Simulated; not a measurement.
```yaml
crystal:
  periodic: [false, false, false]
  atoms:
    - {symbol: h, position_ang: [-0.564058, 1.391577, -0.524653]}
    - {symbol: B, position_ang: [-0.391092, -0.148215, -0.468435]}
    - {symbol: Si, position_ang: [0.831375, -1.145976, 0.795363]}
    - {symbol: Br, position_ang: [-1.417040, -1.254043, -1.660668]}
    - {symbol: H, position_ang: [0.393658, 1.909905, -0.413968]}
    - {symbol: H, position_ang: [-1.146147, 1.678431, 0.363961]}
    - {symbol: H, position_ang: [-1.090129, 1.765640, -1.403798]}
    - {symbol: H, position_ang: [0.089696, -2.225512, 1.501374]}
    - {symbol: H, position_ang: [1.451130, -0.249345, 1.811286]}
    - {symbol: H, position_ang: [1.925808, -1.773763, 0.002437]}
basis:
  gaussian: {orbitals: aug-cc-pVTZ}
magnetization: {spin_polarized: true, initial_magnetization: 2}
hamiltonian: {xc: {name: B97M-V}}
scf: {lower_state_search: off}
output: {forces: true}
```

```sh
$ dft run in.yaml --threads 4 --pin off --events-out ev --progress --plain --max-ram 10444MiB
```

(1) How does the program answer? (Best estimate.)

Results:

(1) The program gave: The input was rejected before any iteration.
```
Error: YAML parse error: error: line 4 column 16: `h` is not an element symbol (H … Og, case-exact)
 --> <input>:4:16
2 |   periodic: [false, false, false]
3 |   atoms:
4 |     - {symbol: h, position_ang: [-0.564058, 1.391577, -0.524653]}
5 |     - {symbol: B, position_ang: [-0.391092, -0.148215, -0.468435]}
6 |     - {symbol: Si, position_ang: [0.831375, -1.145976, 0.795363]}
```
